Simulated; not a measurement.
**Energy profile**

The step: C₂H₆F₂Si (CC[SiH](F)F) → SiH₂F₂ ([F][SiH2][F]) + C₂H₄ (C=C); bonds formed: Si1–H4; bonds broken: Si1–C2, C3–H4 (atoms numbered as in the saddle structure below).

```json
{"atom": "Si1", "x (Å)": "-0.8706", "y (Å)": "0.6460", "z (Å)": "-0.2741"}
{"atom": "C2", "x (Å)": "1.0988", "y (Å)": "0.0322", "z (Å)": "-0.2838"}
{"atom": "C3", "x (Å)": "0.4957", "y (Å)": "-0.9063", "z (Å)": "0.5747"}
{"atom": "H4", "x (Å)": "-1.0373", "y (Å)": "-0.3794", "z (Å)": "0.9109"}
{"atom": "F5", "x (Å)": "-2.0000", "y (Å)": "1.6392", "z (Å)": "-0.8624"}
{"atom": "F6", "x (Å)": "-1.1497", "y (Å)": "-0.4589", "z (Å)": "-1.4452"}
{"atom": "H7", "x (Å)": "-0.4157", "y (Å)": "1.6533", "z (Å)": "0.7221"}
{"atom": "H8", "x (Å)": "1.7750", "y (Å)": "0.7631", "z (Å)": "0.1362"}
{"atom": "H9", "x (Å)": "1.2785", "y (Å)": "-0.2671", "z (Å)": "-1.3106"}
{"atom": "H10", "x (Å)": "0.6741", "y (Å)": "-0.8649", "z (Å)": "1.6440"}
{"atom": "H11", "x (Å)": "0.1511", "y (Å)": "-1.8571", "z (Å)": "0.1883"}
```

Electronic energies by CCSD(T) at an estimated basis limit (MP2 extrapolated from triple and quadruple zeta, plus CCSD(T) − MP2 in triple zeta), on PBE0-D4/def2-TZVP structures; C2H6F2Si, closed shell; no counterpoise correction. Program: an electronic-structure code. Basis: def2-TZVPP and def2-QZVPP. Cores are frozen in the correlated methods. Extrapolation: Hartree–Fock as exp(−7.88 √X), correlation as X^−2.97.

(1) Give the profile in kJ/mol, counted from the start structure. (To be estimated.)

No T1 diagnostic of these runs exceeds 0.016.

Results:

(1) Computed:
```json
{"point": "start structure", "kJ/mol": "0.0"}
{"point": "saddle", "kJ/mol": "350.2"}
{"point": "end structure", "kJ/mol": "140.7"}
{"point": "separated: SiH2F2 (linked as [F][SiH2][F]; Si1, H4, F5, F6, H7; singlet) + C2H4 (linked as [CH2][CH2]; C2, C3, H8, H9, H10, H11; singlet)", "kJ/mol": "151.0"}
```

For scale, one of the runs: CCSD(T)/def2-TZVPP, 250 basis functions, launched by `dft run in.yaml --threads 8 --pin off --events-out ev --progress --plain --max-ram 19148MiB`. Hardware: 8 CPU threads of an Arm Neoverse V1, shared host. Wall time 100 s; peak host memory 5.6 GiB.
